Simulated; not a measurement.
Reactions of `[SiH3][SiH2][GeH2][GeH2][SiH2][GeH3]`.

Computed with an electronic-structure code on PBE0-D4/def2-TZVP structures; ΔE is electronic, products minus reactants. CBS: MP2 limit from def2 TZ/QZ plus the TZ coupled-cluster correction, frozen cores. This one scheme is used for every species. DFT in def2-TZVPP. Elements past krypton have def2 core potentials. For Ge, In outer-core shells are correlated without core-valence functions, which leaves a few kJ/mol of doubt a bond. Scalar relativity is left out up to krypton. Each species was taken in one conformer, which may not be the lowest.

| reaction | r2SCAN-D4 (kJ/mol) |
| --- | --- |
| `[SiH3][SiH2][GeH2][GeH2][SiH2][GeH3]` + `[SiH3][GeH3]` → `[GeH3][SiH2][GeH2][SiH2][GeH3]` + `[SiH3][SiH2][GeH3]` | 14 |
| `[SiH3][SiH2][GeH2][GeH2][SiH2][GeH3]` + `F[SiH2][GeH3]` → `[F][GeH2][SiH2][SiH3]` + `[GeH3][SiH2][GeH2][SiH2][GeH3]` | 81 |
| `[SiH3][SiH2][GeH2][GeH2][SiH2][GeH3]` + `[SiH3][SiH2][SiH2][SiH2][SiH2][SiH3]` → `[SiH3][SiH2][SiH2][GeH2][SiH2][SiH3]` + `[SiH3][SiH2][SiH2][GeH2][SiH2][GeH3]` | 0 |
| `[SiH3][SiH2][GeH2][GeH2][SiH2][GeH3]` + `CBO` → `CBO[SiH2][SiH3]` + `[GeH3][SiH2][GeH2][GeH3]` | -35 |
| `[SiH3][SiH2][GeH2][GeH2][SiH2][GeH3]` + `O=CO` → `O=CO[SiH2][SiH3]` + `[GeH3][SiH2][GeH2][GeH3]` | -39 |
| `[SiH3][SiH2][GeH2][GeH2][SiH2][GeH3]` + `[CH3][In]([F])[SiH3]` → `[CH3][In]([F])[GeH3]` + `[SiH3][SiH2][GeH2][GeH2][SiH2][SiH3]` | -7 |
| `[SiH3][SiH2][GeH2][GeH2][SiH2][GeH3]` + H₂ → `[SiH3][GeH2][GeH2][SiH2][GeH3]` + SiH₄ | -4 |
| `[SiH3][SiH2][GeH2][GeH2][SiH2][GeH3]` + `[OH][Al]([OH])[SH]` → `[OH][Al]([SH])[O][SiH3]` + `[SiH3][GeH2][GeH2][SiH2][GeH3]` | -95 |
| `[SiH3][SiH2][GeH2][GeH2][SiH2][GeH3]` + `[SiH3][GeH3]` → `[GeH3][SiH2][GeH3]` + `[SiH3][SiH2][GeH2][SiH2][GeH3]` | 14 |
| `[SiH3][SiH2][GeH2][GeH2][SiH2][GeH3]` + `[GeH3][SiH2][GeH3]` → `[SiH3][SiH2][GeH2][SiH2][GeH3]` + `[GeH3][SiH2][GeH2][GeH3]` | 1 |

Question: Give the CCSD(T)/CBS values in the same order. (Best estimate.)

Answer: The calculation gave: 17, 89, -1, -36, -41, -7, -9, -99, 18, 2 kJ/mol.

Largest T1 diagnostic: 0.016, for `O=CO`.

Wall-clock times of runs on species here (2 to 20 atoms): PBE0-D4/def2-TZVPP single point (24 runs), 0.05 to 7 s each on 2 to 6 threads, plus one NVIDIA H100 GPU for 9 of the runs; PBE0-D4/def2-TZVP vibrational analysis (14 runs), 0.15 s to 5.2 min each on 2 to 4 threads, plus one NVIDIA H100 GPU for one of the runs. They ran on various AMD EPYC, Arm Neoverse and Intel Xeon processors (where recorded). Some hosts and some GPUs were shared with other jobs. The program was a development build.
